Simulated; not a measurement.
Ru(1,2-C5H3Me2)2 (C₁₄H₁₈Ru), relaxed as a singlet with RKS r2SCAN-D4/def2-SVP, starting from the GFN2-xTB geometry. Force threshold 0.03 eV/Å.

In the def2 sets Ru takes a core potential; there is no spin–orbit coupling.

Start:

Cartesian coordinates in Å:
```
C -0.014 -1.569 -3.025
C -0.727 -0.824 -1.936
C -0.983 0.585 -1.914
C -0.585 1.565 -2.977
C -1.872 0.848 -0.827
C -2.169 -0.386 -0.181
C -1.461 -1.416 -0.863
C 0.587 -1.572 2.966
C 0.982 -0.585 1.910
C 0.725 0.824 1.940
C 0.017 1.564 3.036
C 1.457 1.422 0.869
C 2.164 0.397 0.181
C 1.869 -0.841 0.820
Ru -0.002 0.004 0.000
H -0.658 -1.642 -3.904
H 0.239 -2.575 -2.699
H 0.901 -1.058 -3.321
H -1.220 1.434 -3.855
H 0.449 1.417 -3.285
H -0.699 2.586 -2.619
H -2.356 1.796 -0.632
H -2.917 -0.534 0.587
H -1.579 -2.479 -0.698
H 1.238 -1.463 3.836
H 0.680 -2.591 2.594
H -0.439 -1.413 3.294
H 0.670 1.644 3.908
H -0.890 1.045 3.342
H -0.248 2.568 2.711
H 1.574 2.487 0.711
H 2.911 0.549 -0.589
H 2.354 -1.788 0.618
```

```json
{"step": "1", "energy (eV)": "-17378.0654", "largest force component (eV/Å)": "0.519", "SCF passes": "22"}
{"step": "2", "energy (eV)": "-17378.3125", "largest force component (eV/Å)": "0.406", "SCF passes": "21"}
{"step": "3", "energy (eV)": "-17378.3540", "largest force component (eV/Å)": "0.075", "SCF passes": "21"}
{"step": "4", "energy (eV)": "-17378.3594", "largest force component (eV/Å)": "0.041", "SCF passes": "22"}
{"step": "5 (rejected)", "energy (eV)": "-17378.3493", "largest force component (eV/Å)": "0.356", "SCF passes": "22"}
{"step": "6", "energy (eV)": "-17378.3609", "largest force component (eV/Å)": "0.017", "SCF passes": "22"}
{"step": "7", "energy (eV)": "-17378.3623", "largest force component (eV/Å)": "0.026", "SCF passes": "21"}
{"step": "8", "energy (eV)": "-17378.3628", "largest force component (eV/Å)": "0.012", "SCF passes": "22"}
```

Force components are those of the run's own axes.

End:

```xyz
33

C     0.056   -1.575   -2.900
C    -0.740   -0.834   -1.873
C    -0.996    0.588   -1.849
C    -0.515    1.592   -2.848
C    -1.862    0.856   -0.730
C    -2.142   -0.382   -0.063
C    -1.451   -1.423   -0.768
C     0.521   -1.598    2.841
C     0.998   -0.588    1.846
C     0.737    0.833    1.876
C    -0.060    1.567    2.907
C     1.446    1.429    0.773
C     2.139    0.394    0.063
C     1.864   -0.848    0.725
Ru    0.000    0.003    0.000
H    -0.562   -1.826   -3.781
H     0.449   -2.516   -2.487
H     0.912   -0.980   -3.254
H    -1.187    1.640   -3.724
H     0.493    1.344   -3.216
H    -0.472    2.598   -2.403
H    -2.243    1.839   -0.449
H    -2.774   -0.510    0.816
H    -1.464   -2.486   -0.520
H     1.194   -1.648    3.715
H     0.480   -2.601    2.391
H    -0.487   -1.355    3.211
H     0.558    1.817    3.788
H    -0.913    0.968    3.260
H    -0.457    2.509    2.498
H     1.456    2.493    0.531
H     2.770    0.528   -0.817
H     2.249   -1.828    0.440
```

By distances, no bond broke or formed. The bond that changes most is C10–Ru15, from 2.23 to 2.18 Å (atoms count from 1).

The force fell under the threshold at step 6, but the optimiser went on. No frequencies were taken in this run, so the end may be a saddle point.

It took 33 s on 2 threads of AMD EPYC 7R13 on a shared host and a share (18 GiB) of an NVIDIA H100 80GB HBM3, peak host memory 1 GiB.
